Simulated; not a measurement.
C₃H₆Cd⁺, that is CdMe(vinyl) with one electron fewer. The state is a doublet with charge 1. Geometry PBE-D4/def2-SVP, that of the neutral singlet; atoms count from 1.

| atom | x (Å) | y (Å) | z (Å) |
| --- | --- | --- | --- |
| Cd1 | -0.346 | 0.351 | -0.262 |
| C2 | -0.788 | 1.114 | -2.189 |
| H3 | -1.026 | 0.290 | -2.891 |
| H4 | 0.076 | 1.679 | -2.594 |
| H5 | -1.660 | 1.797 | -2.147 |
| C6 | 0.108 | -0.417 | 1.650 |
| C7 | 1.086 | -1.316 | 1.895 |
| H8 | -0.481 | -0.075 | 2.523 |
| H9 | 1.737 | -1.727 | 1.102 |
| H10 | 1.295 | -1.697 | 2.913 |

In the def2 sets Cd takes a core potential; there is no spin–orbit coupling.

**Question.** Estimate the Mulliken populations from the PBE0/def2-TZVP orbitals of the program.

**Answer.** 
```json
{"atom": "Cd1", "charge (e)": "0.74", "spin (α − β)": "-0.05", "d electrons": "9.93"}
{"atom": "C2", "charge (e)": "-0.53", "spin (α − β)": "0.49", "d electrons": "–"}
{"atom": "H3", "charge (e)": "0.21", "spin (α − β)": "0.00", "d electrons": "–"}
{"atom": "H4", "charge (e)": "0.21", "spin (α − β)": "0.00", "d electrons": "–"}
{"atom": "H5", "charge (e)": "0.21", "spin (α − β)": "0.00", "d electrons": "–"}
{"atom": "C6", "charge (e)": "-0.17", "spin (α − β)": "0.49", "d electrons": "–"}
{"atom": "C7", "charge (e)": "-0.29", "spin (α − β)": "-0.07", "d electrons": "–"}
{"atom": "H8", "charge (e)": "0.23", "spin (α − β)": "0.05", "d electrons": "–"}
{"atom": "H9", "charge (e)": "0.20", "spin (α − β)": "0.03", "d electrons": "–"}
{"atom": "H10", "charge (e)": "0.22", "spin (α − β)": "0.06", "d electrons": "–"}
```
Mulliken values and Mayer orders depend strongly on the basis.

**Question.** Where does the spin sit?

**Answer.** Summed by element: Cd -0.05, C 0.91, H 0.14, of 1 unpaired in all. Largest on single atoms: C2 0.49, C6 0.49, C7 -0.07.

**Question.** And the Mayer bond orders between bonded heavy atoms (over 0.3)?

**Answer.** Cd1–C2 0.71 (2.12 Å); Cd1–C6 0.63 (2.11 Å); C6–C7 2.05 (1.35 Å).
